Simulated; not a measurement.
Reactions of CH7AlSi2, SMILES `[SiH3][Al]1[CH2][SiH2]1`.

Isolated molecules relaxed with PBE0-D4/def2-TZVP; ΔE leaves out vibrations. CCSD(T)/CBS is the MP2 limit (def2-TZVPP, def2-QZVPP) plus CCSD(T) − MP2 in def2-TZVPP, frozen cores. This one scheme is used for every species. Functionals use def2-TZVPP. For Ge outer-core shells are correlated without core-valence functions, which leaves a few kJ/mol of doubt a bond. Scalar relativity is left out up to krypton. One conformer a species, not always the lowest.

```json
{"reaction": "`[SiH3][Al]1[CH2][SiH2]1` → `[AlH2][SiH]1C[SiH2]1`", "ωB97X-V (kJ/mol)": "-37"}
{"reaction": "`[SiH3][Al]1[CH2][SiH2]1` + H₂ → `[CH2]1[AlH][SiH2]1` + SiH₄", "ωB97X-V (kJ/mol)": "-8"}
{"reaction": "`[SiH3][Al]1[CH2][SiH2]1` + GeH₄ → `[GeH3][Al]1[CH2][SiH2]1` + SiH₄", "ωB97X-V (kJ/mol)": "-20"}
{"reaction": "`[SiH3][Al]1[CH2][SiH2]1` + `N[SiH2]S` → `[SiH3]N[SiH2]S` + `[CH2]1[AlH][SiH2]1`", "ωB97X-V (kJ/mol)": "-41"}
{"reaction": "`[SiH3][Al]1[CH2][SiH2]1` + HCl → `[Cl][Al]1[CH2][SiH2]1` + SiH₄", "ωB97X-V (kJ/mol)": "-147"}
{"reaction": "`[SiH3][Al]1[CH2][SiH2]1` → `[CH2]1[AlH][SiH2]1` + `[SiH2]`", "ωB97X-V (kJ/mol)": "261"}
{"reaction": "`[SiH3][Al]1[CH2][SiH2]1` + H–F → `[F][Al]1[CH2][SiH2]1` + SiH₄", "ωB97X-V (kJ/mol)": "-165"}
{"reaction": "`[SiH3][Al]1[CH2][SiH2]1` + `[Cl][Al]([Cl])[Cl]` → `[Cl][Al]1[CH2][SiH2]1` + `[SiH3][Al]([Cl])[Cl]`", "ωB97X-V (kJ/mol)": "-5"}
{"reaction": "`[SiH3][Al]1[CH2][SiH2]1` + `N[SiH2]SS` → `[SH][Al]1[CH2][SiH2]1` + `N[SiH2]S[SiH3]`", "ωB97X-V (kJ/mol)": "-198"}
{"reaction": "`[SiH3][Al]1[CH2][SiH2]1` + `FCSS` → `FCS[SiH3]` + `[SH][Al]1[CH2][SiH2]1`", "ωB97X-V (kJ/mol)": "-179"}
```

Give the CCSD(T)/CBS values in the same order. (Best estimate.)

Computed: -44, -3, -25, -41, -146, 253, -161, -3, -202, -183 kJ/mol.

Largest T1 diagnostic: 0.015, for `[AlH2][SiH]1C[SiH2]1`.

Wall-clock times of runs on species here (2 to 11 atoms): CCSD(T)/def2-QZVPP single point (7 runs), 0.15 to 33 s each; PBE0-D4/def2-TZVPP single point (21 runs), 0.05 to 9 s each; wB97X-V/def2-TZVPP single point (21 runs), 0.15 to 22 s each; PBE0-D4/def2-TZVP relaxation (21 runs), 0.15 to 66 s each; CCSD(T)/def2-TZVPP single point (21 runs), 0.1 s to 9.7 min each; PBE0-D4/def2-TZVP vibrational analysis (18 runs), 0.15 s to 6.6 min each. They ran on 2 to 4 threads of various AMD EPYC, Arm Neoverse and Intel Xeon processors (where recorded). Some hosts were shared, and the program was a development build.
